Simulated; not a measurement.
Cl2F2H2Si2 can be A, `F[Si](F)(Cl)[SiH2]Cl`, or B, `F[Si@@H](Cl)[Si@@H](F)Cl`.

Gas-phase electronic energies from the program, PBE0-D4/def2-TZVP geometries. CCSD(T)/CBS adds triple-zeta CCSD(T) − MP2 to the extrapolated MP2 energy (def2 sets, frozen cores). Functionals use def2-TZVPP. One conformer a species, not always the lowest.

**Question.** Which is lower in electronic energy at CCSD(T)/CBS, and by how much? (An estimate is asked.)

**Answer.** The calculation gave: A, by 17.7 kJ/mol.

**Question.** Give E(B) − E(A) in kJ/mol with HF/def2-TZVPP, ωB97M-V, B2PLYP, BLYP-D4, PBE-D4, LDA (SPW92), MP2/def2-TZVPP. (Estimate.)

**Answer.** The program gave: HF/def2-TZVPP 16.9, ωB97M-V 18.0, B2PLYP 16.6, BLYP-D4 16.0, PBE-D4 17.1, LDA (SPW92) 19.1, MP2/def2-TZVPP 17.9. None reverses the order clearly.

**Question.** Does the order hold for the free energy at 298.15 K (harmonic terms from PBE0-D4)? (An estimate is asked.)

**Answer.** Computed: Yes: G(B) − G(A) = +19.5 kJ/mol, for one conformer each. Modes under 60 cm⁻¹, often nearly free rotors, make the harmonic entropy too high.

Largest T1 diagnostic: 0.011.

Leaving LDA and LC-ωPBE aside and taking each functional with its dispersion term where it has one, the values, not all of them listed here, spread over 3.5 kJ/mol, from BLYP-D4 to r2SCAN0-D4.

Wall times of runs on species here (8 atoms): BLYP-D4/def2-TZVPP single point (2 runs), 2.2 to 2.8 s each; PBE0-D4/def2-TZVPP single point (2 runs), 4.1 to 5 s each; wB97M-V/def2-TZVPP single point (2 runs), 14 to 18 s each; CCSD(T)/def2-TZVPP single point (2 runs), 3.5 to 4.5 min each. They ran on 4 threads of Arm Neoverse V1 or Arm Neoverse V2. The hosts were shared, so the times are rough. The program was a development build.
